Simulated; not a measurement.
Results at the PBE0-D4/def2-TZVP geometry: HOMO–LUMO gap (ωB97M-V/def2-TZVPP) 9.38 eV; HOMO–LUMO gap (PBE0/def2-TZVPP) 5.20 eV; LUMO energy (PBE0/def2-TZVPP) -2.44 eV.

Each molecule was computed in one conformer, which needn't be the lowest.

Problem. Which molecule gave them?
A. `O[SiH]1CB(F)C1`
B. `OC[NH][AlH2]`
C. `CB([SiH3])CF`
D. `BC(=C)O[SiH2]F`

Solution. D. The others give `O[SiH]1CB(F)C1`: 11.42, 7.25, -0.59; `CB([SiH3])CF`: 10.42, 6.27, -1.67; `OC[NH][AlH2]`: 10.39, 6.45, -0.95.

Wall-clock time of a run on species here: PBE0-D4/def2-TZVP vibrational analysis, 2.1 min. It ran on 2 threads of AMD EPYC 7R32. Shared host; development build.
